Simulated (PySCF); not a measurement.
Isomers of C5H15NOSi2, mass 161.069 u with the commonest isotopes. Method: PBE0/pcSseg-1 in PySCF (dipole) on a GFN2-xTB geometry, gas phase. One conformer each, none proved a minimum here; rigid rotors.

**Question.** Order these by dipole moment, smallest first.
A. `[NH2:1][CH2:2][C@H:3]1[CH2:4][C@H:5]([SiH2:6][O:7][SiH3:8])[CH2:9]1` with H–N1–C2–C3 -60° and 58°, N1–C2–C3–C4 -174°, C4–C5–Si6–O7 66°, C5–Si6–O7–Si8 -18°, C2–C3–C4–C5 132°, C3–C4–C5–Si6 104°, C4–C5–C9–C3 12°, C2–C3–C9–C5 -132°
B. `[CH3:1]/[N:2]=[CH:3]\[CH2:4][O:5][CH2:6][Si@H:7]([CH3:8])[SiH3:9]` with N2–C3–C4–O5 -172°, C3–C4–O5–C6 75°, C4–O5–C6–Si7 -178°, O5–C6–Si7–C8 -56°
C. `[CH2:1]=[C:2]([CH3:3])[Si@H:4]([CH2:5][SiH2:6][NH2:7])[O:8][CH3:9]` with C1–C2–Si4–C5 124°, C2–Si4–C5–Si6 172°, Si4–C5–Si6–N7 49°, C5–Si6–N7–H -47° and 178°, C2–Si4–O8–C9 75°

**Answer.** A (0.47 D), C (0.80 D), B (2.09 D).

**Question.** Order these by rotational constant B, largest first.
A. `[NH2:1][CH2:2][C@H:3]1[CH2:4][C@H:5]([SiH2:6][O:7][SiH3:8])[CH2:9]1` with H–N1–C2–C3 -60° and 58°, N1–C2–C3–C4 -174°, C4–C5–Si6–O7 66°, C5–Si6–O7–Si8 -18°, C2–C3–C4–C5 132°, C3–C4–C5–Si6 104°, C4–C5–C9–C3 12°, C2–C3–C9–C5 -132°
B. `[CH2:1]=[C:2]([CH3:3])[Si@H:4]([CH2:5][SiH2:6][NH2:7])[O:8][CH3:9]` with C1–C2–Si4–C5 124°, C2–Si4–C5–Si6 172°, Si4–C5–Si6–N7 49°, C5–Si6–N7–H -47° and 178°, C2–Si4–O8–C9 75°
C. `[CH3:1]/[N:2]=[CH:3]\[CH2:4][O:5][CH2:6][Si@H:7]([CH3:8])[SiH3:9]` with N2–C3–C4–O5 -172°, C3–C4–O5–C6 75°, C4–O5–C6–Si7 -178°, O5–C6–Si7–C8 -56°

**Answer.** B (714.3 MHz), A (439.7 MHz), C (380.6 MHz).

**Question.** Order these by radius of gyration √(Σ m r²/M), largest first.
A. `[NH2:1][CH2:2][C@H:3]1[CH2:4][C@H:5]([SiH2:6][O:7][SiH3:8])[CH2:9]1` with H–N1–C2–C3 -60° and 58°, N1–C2–C3–C4 -174°, C4–C5–Si6–O7 66°, C5–Si6–O7–Si8 -18°, C2–C3–C4–C5 132°, C3–C4–C5–Si6 104°, C4–C5–C9–C3 12°, C2–C3–C9–C5 -132°
B. `[CH2:1]=[C:2]([CH3:3])[Si@H:4]([CH2:5][SiH2:6][NH2:7])[O:8][CH3:9]` with C1–C2–Si4–C5 124°, C2–Si4–C5–Si6 172°, Si4–C5–Si6–N7 49°, C5–Si6–N7–H -47° and 178°, C2–Si4–O8–C9 75°
C. `[CH3:1]/[N:2]=[CH:3]\[CH2:4][O:5][CH2:6][Si@H:7]([CH3:8])[SiH3:9]` with N2–C3–C4–O5 -172°, C3–C4–O5–C6 75°, C4–O5–C6–Si7 -178°, O5–C6–Si7–C8 -56°

**Answer.** C (3.047 Å), A (2.819 Å), B (2.440 Å).

```tsv
SMILES	point group	Ia (u·Å²)	Ib (u·Å²)	Ic (u·Å²)	κ	μa (D)	μb (D)	μc (D)
C/N=C\COC[Si@H](C)[SiH3]	C1	205.06	1328.00	1457.56	-0.97	0.10	0.93	1.87
NC[C@H]1C[C@H]([SiH2]O[SiH3])C1	C1	165.12	1149.33	1246.14	-0.97	0.45	0.13	0.03
C=C(C)[Si@H](C[SiH2]N)OC	C1	288.61	707.50	922.26	-0.72	0.14	0.14	0.77
```

Timing: 3 timed runs behind this (PBE0/pcSseg-1 NMR shielding; inputs of 24 atoms) took 65 s to 1.8 min of wall time each, on one thread of Arm Neoverse N1 or Arm Neoverse V1. The hosts were shared with other jobs, which can slow a run.
